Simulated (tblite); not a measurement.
Method: GFN2-xTB as coded in tblite; computed harmonic values from a numerical Hessian at the method's own geometry, unscaled. This tight-binding method is rough: wavenumbers can miss measured ones by several per cent, in bad cases by 10 to 20. Modes of hydrogen on silicon can be 10 to 20 % off. One conformer each. Open shells enter through the occupations alone, without spin polarisation, and single modes of such species can be off by tens of per cent. Thermal functions are those of the rigid rotor and harmonic oscillator, without mixing of conformers.

Question: Order these by their heat capacity Cp at 200 K, highest first (cal/(mol K)).
A. `C[SiH](C)N(N)C1CC1`
B. `C=CC1=C[N-]C=C1`
C. `CCC1=NN=CC(C)=C1C`
D. `CC[Si@@]1(F)C[CH]OC1` [radical]
E. `C=C/C(C)=N\N=C(/C)C=C`

Answer: E (33.9), A (32.5), C (30.0), D (28.8), B (17.3).

| SMILES | atoms | mass (u) | symmetry number | modes under 300 cm⁻¹ | ZPE (kcal/mol) | S translation (cal/(mol K)) | S rotation | S vibration | S spin | S | Cp |
| --- | --- | --- | --- | --- | --- | --- | --- | --- | --- | --- | --- |
| C=C/C(C)=N\N=C(/C)C=C | 22 | 136.10 | 1 | 9 | 112.7 | 38.7 | 28.9 | 24.5 | 0.0 | 92.0 | 33.9 |
| C[SiH](C)N(N)C1CC1 | 22 | 130.09 | 1 | 11 | 116.0 | 38.5 | 27.9 | 24.1 | 0.0 | 90.5 | 32.5 |
| CCc1nncc(C)c1C | 22 | 136.10 | 1 | 7 | 115.8 | 38.7 | 28.3 | 18.7 | 0.0 | 85.7 | 30.0 |
| CC[Si@@]1(F)C[CH]OC1 | 18 | 133.05 | 1 | 9 | 87.9 | 38.6 | 27.7 | 20.9 | 1.4 | 88.6 | 28.8 |
| C=Cc1cc[n-]c1 | 13 | 92.05 | 1 | 3 | 62.1 | 37.5 | 25.7 | 6.0 | 0.0 | 69.2 | 17.3 |

Entropies and Cp are for 200 K and 1 bar.

Time and hardware: 5 timed runs behind this (GFN2-xTB harmonic vibrations; inputs of 13 to 22 atoms) needed 0.29 to 1.5 s of wall time each (median 0.97 s), on one thread of various AMD EPYC, Arm Neoverse and Intel Xeon processors. The hosts were shared, so the times are rough.
